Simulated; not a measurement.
All-electron atom: Cd4+ in [Kr] 4d7.5 4f0.5 (fractional occupations, a model configuration).

Method: scalar-relativistic Kohn-Sham, PBE, spin-polarised, spherical densities, finite nucleus; open shells are filled with parallel spins first (spin-orbit coupling, left out, can overturn this in heavy ions); Fermi nuclear charge, rms radius 4.6087 fm; computed with a radial shooting solver on a logarithmic mesh with Libxc functionals.

Energy parts (eV):
| part | energy |
|---|---|
| total | -152095.392 |
| kinetic | 158268.521 |
| electron-nucleus | -365190.156 |
| Hartree | 58972.758 |
| exchange-correlation | -4146.515 |

Orbitals (lengths in bohr, moments of r in powers of bohr):
orbital  occ.  eigenvalue (eV)      <r>      <r^4>
1s up       1        -26584.36  0.03040  4.065e-06
1s down     1        -26584.36  0.03040  4.065e-06
2s up       1        -3998.418   0.1317  0.0007173
2s down     1        -3997.819   0.1316  0.0007172
2p up       3        -3593.978   0.1149  0.0005148
2p down     3        -3593.523   0.1149  0.0005147
3s up       1        -793.6246   0.3582    0.03296
3s down     1        -793.3260   0.3582    0.03292
3p up       3        -660.9825   0.3570    0.03512
3p down     3        -660.6397   0.3569    0.03506
3d up       5        -453.5407   0.3345    0.03302
3d down     5        -453.0041   0.3344    0.03292
4s up       1        -164.3528   0.8693      1.079
4s down     1        -162.0309   0.8682      1.076
4p up       3        -124.7658   0.9395      1.548
4p down     3        -122.3775   0.9387      1.549
4d up       5         -66.8477    1.135      3.859
4d down   2.5         -64.4684    1.139      3.958
4f up     0.5         -20.0987    2.670      131.3
5s up       0         -46.4680    2.096      34.49
5s down     0         -44.9751    2.108      35.02
5p up       0         -36.9009    2.393      59.19
5p down     0         -35.5273    2.398      59.14

The highest occupied level is 4f up at -20.099 eV. The configuration is held as typed, so some empty levels lie below it. The spin density at the nucleus is -2.637 e/bohr^3 (1s -0.066, 2s -1.297, 3s 0.386, 4s -1.659). Spin moment in Bohr magnetons: 3. The electron density at the nucleus is 1.637e+05 e/bohr^3 (large components only).

Timing: the calculation behind this took 0.23 s of wall time on one thread (processor not recorded).
